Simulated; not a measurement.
PBE against CCSD(T) for [H2Sb]+. Each level is taken at its own relaxed geometries (where no basis is named, def2-TZVP with def2 ECPs; correlated levels with the program's default frozen cores; DFT functionals carry a dispersion term only where D3 is named).

The structure compared is the lowest at CCSD(T) among those that both levels reach and that pass the checks made (modes over 15 cm⁻¹, clear bonding, no singlet with degenerate open orbitals and, where defined, T1 under 0.022 for singlets or 0.03 for open shells and <S²> within 0.1 of the pure value). Its geometry at PBE:

```xyz
3

Sb     0.0193     0.8167     0.0235
H     -1.2247    -0.3794    -0.0147
H      1.2054    -0.4373    -0.0089
```
Charge +1, spin multiplicity 1.

```json
[
 {"quantity": "triplet above singlet (kcal/mol)", "PBE": "27.3", "r2SCAN": "22.3", "r2SCANh": "21.9", "B3LYP (VWN5)": "29.4", "CAM-B3LYP": "28.4", "CCSD(T)": "?"},
 {"quantity": "mean Sb–H bond of the singlet (Å)", "PBE": "1.726", "r2SCAN": "1.709", "r2SCANh": "1.705", "B3LYP (VWN5)": "1.715", "CAM-B3LYP": "1.702", "CCSD(T)": "?"},
 {"quantity": "highest mode of the singlet (cm⁻¹)", "PBE": "1930", "r2SCAN": "1998", "r2SCANh": "2020", "B3LYP (VWN5)": "1981", "CAM-B3LYP": "2039", "CCSD(T)": "?"},
 {"quantity": "harmonic zero-point energy of the singlet (kcal/mol)", "PBE": "6.68", "r2SCAN": "6.93", "r2SCANh": "7.00", "B3LYP (VWN5)": "6.88", "CAM-B3LYP": "7.07", "CCSD(T)": "?"}
]
```

### Question
Estimate the withheld CCSD(T) values from the levels shown.

### Answer

- triplet above singlet (kcal/mol), CCSD(T): 26.5
- mean Sb–H bond of the singlet (Å), CCSD(T): 1.701
- highest mode of the singlet (cm⁻¹), CCSD(T): 2024
- harmonic zero-point energy of the singlet (kcal/mol), CCSD(T): 7.00

PBE − CCSD(T): triplet above singlet (kcal/mol) +0.8; mean Sb–H bond of the singlet (Å) +0.025; highest mode of the singlet (cm⁻¹) -95; harmonic zero-point energy of the singlet (kcal/mol) -0.33.

Energy differences are electronic, without zero-point terms. Open shells are unrestricted. Singlets are restricted at CCSD(T). Singlets are unrestricted at PBE, r2SCAN, r2SCANh, B3LYP (VWN5), CAM-B3LYP. CCSD(T) started from a stationary point reached with r2SCANh/def2-TZVP with def2 ECPs. Only some starts were tried; other isomers or loose complexes may lie lower. Modes are matched by rank, not by symmetry. The multiplicity alone is fixed; the levels may sit in different spatial states. 

CCSD(T) is a level with limits of its own, so these are differences from it and not errors. Differences are taken before rounding.
Like structures have the same bonds, angles within 12° and torsions within 30°; open shells and d-metal species must also agree within 0.045 Å and 12 % in the top mode, and such a diatomic may not be both longer by over 0.015 Å and stiffer by over 3 % at one level, to screen out the grossest mismatches of electronic state.
Spin–orbit coupling is left out, which matters for heavy atoms.
CCSD(T): Frozen orbitals beyond the core potentials: 4.
CCSD(T): The log notes that the restricted HF determinant, a minimum among restricted ones, is lowered by spin polarisation, as is common in HF with low-lying triplets, stretched bonds or diradicals.
Bonds are judged by distance (1.2 times the sum of covalent radii, 1.32 for bridging hydrogen, 1.5 where pieces are held stiffly; atoms across a flat four-ring of two O, N, S or halogen bridges, and doubly bridged s-block atoms, are not joined).
